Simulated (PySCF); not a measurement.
C2H9GaO, neutral, multiplicity 1. Atoms are numbered in the order given.

```xyz
13

Ga    -0.2348     0.2285     0.2373
H     -1.2593    -0.0281     1.4316
C      1.6782     0.5737     0.7117
H      2.0171    -0.0138     1.5819
H      1.8131     1.6370     0.9745
H      2.3545     0.3679    -0.1358
C     -0.9236     0.8186    -1.5317
H     -1.1899     1.8889    -1.4978
H     -1.8292     0.2635    -1.8241
H     -0.1656     0.6898    -2.3212
O      0.0658    -1.9531    -0.1508
H     -0.4948    -2.4454     0.4672
H      0.9773    -2.1737     0.0935
```

Coordinates come from a B3LYP-D3(BJ)/def2-SVP optimisation. The structure was generated by enumeration; whether it is a known compound was not checked.

These are PySCF with TDA-B3LYP/def2-SVPD values and carry that method's errors.

Vertical excitations. Isolated molecule, no solvent.

| state | energy (eV) | λ (nm) | f | main pairs |
|---|---|---|---|---|
| S1 | 5.18 | 240 | 0.002 | HOMO→LUMO 98 % |
| S2 | 5.38 | 230 | 0.007 | HOMO−1→LUMO 98 % |
| S3 | 6.25 | 198 | 0.052 | HOMO→LUMO+1 98 % |
| S4 | 6.54 | 190 | 0.024 | HOMO−1→LUMO+1 97 % |
| S5 | 6.94 | 179 | 0.019 | HOMO→LUMO+2 96 % |
| S6 | 7.15 | 173 | 0.093 | HOMO−1→LUMO+2 97 % |
| S7 | 7.23 | 172 | 0.051 | HOMO→LUMO+3 92 % |
| S8 | 7.38 | 168 | 0.147 | HOMO−1→LUMO+3 91 % |
| S9 | 7.49 | 166 | 0.020 | HOMO→LUMO+4 89 % |
| S10 | 7.74 | 160 | 0.014 | HOMO−1→LUMO+4 88 % |
| T1 | 5.10 | 243 | 0 | HOMO→LUMO 97 % |
| T2 | 5.22 | 237 | 0 | HOMO−1→LUMO 96 % |
| T3 | 6.02 | 206 | 0 | HOMO→LUMO+1 93 % |
| T4 | 6.20 | 200 | 0 | HOMO−1→LUMO+1 89 % |
Triplets are in the Tamm–Dancoff approximation.
